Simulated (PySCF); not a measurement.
C$_{5}$H$_{13}$N$_{3}$Si$_{2}$: full NMR table

| Property | Result |
| --- | --- |
| Formula | C5H13N3Si2 |
| SMILES | C[Si](C)(C)n1cnc([SiH3])n1 |
| Point group of the computed structure | C1 |
| Degrees of unsaturation | 3 |
| Carbon signals | 3 |
| Proton signals | 3 |

Bonds (- single, = double, # triple, : aromatic): C1-Si2, Si2-C3, Si2-C4, Si2-N5, N5:C6, C6:N7, N7:C8, C8-Si9, C8:N10, N10:N5. C1 carries H11, H12, H13; C3 carries H14, H15, H16; C4 carries H17, H18, H19; C6 carries H20; Si9 carries H21, H22, H23.

- GFN2-xTB structure
- GIAO PBE0/pcSseg-1 shieldings
- run in PySCF 2.14.0 with density-fitted response routines
- single conformer, fast rotation and ring inversion assumed for equivalent nuclei, non-relativistic, isolated molecule

References, each an isolated molecule treated in the same way: 1H, 13C, 29Si vs TMS; 15N against NH3.

| carbon | δC, type | δH (multiplicity) | HMBC from (2–3 bonds) | span of the C tensor (ppm) |
| --- | --- | --- | --- | --- |
| C1/C3/C4 | 0.1, CH3 | 0.48 (s) | H11/H12/H13/H14/H15/H16/H17/H18/H19 | 13 |
| C6 | 152.9, CH | 8.08 (s) | – | 165 |
| C8 | 165.4, C | – | H20, H21/H22/H23 | 160 |

Other nuclei:
```
      atoms  nucleus                         environment  δ (ppm)  σ (ppm)
H21/H22/H23       1H   hydrogen on a silicon bonded to C     4.55    27.16
        Si2     29Si            silicon bonded to 3 C, N     12.0    337.1
        Si9     29Si            silicon bonded to C, 3 H    -82.8    432.0
        N10      15N  pyridine-type nitrogen of an azole    357.3    -89.5
         N7      15N  pyridine-type nitrogen of an azole    308.9    -41.1
         N5      15N          pyrrole-type ring nitrogen    254.2     13.5
```

Carbon types of the structure: 1 × C, 1 × CH, 3 × CH3, leaving 3 H on heteroatoms. δC 165.4: substituted aromatic carbon next to a ring nitrogen. δC 152.9: aromatic CH between two ring heteroatoms. δC 0.1: methyl carbon bonded to Si; an electropositive neighbour leaves it electron-rich and shielded. δH 8.08: hydrogen on an aromatic CH between two ring heteroatoms; ring-current deshielding. δH 0.48: hydrogen on a methyl carbon bonded to Si; an electropositive neighbour shields it, as in TMS itself.

Shifts are as computed. Against solution values, carbons near 30 ppm lie about +3 ppm off and those near 130 ppm about +5 ppm. Of 1211 compounds with measured shifts, 218 miss one by over three times the rms of a fit or turn the order of signals round; such compounds aren't used in these exercises. Experimental scales use liquid or dissolved standards, which lie at an offset from isolated NH3 (liquid NH3: subtract about 20 ppm). Unscaled 15N shifts of sp2 nitrogen come out 20 to 40 ppm too high even then. No couplings were computed; multiplicities are counted from neighbouring protons, with m where these are inequivalent, close in shift, in a saturated or five-membered ring or joined by F or P, and br s for small geminal =CH2 splittings.

Time and hardware: the PBE0/pcSseg-1 NMR shielding run behind this (23 atoms in its input) needed 2.9 min (wall time) on one thread (processor not recorded).
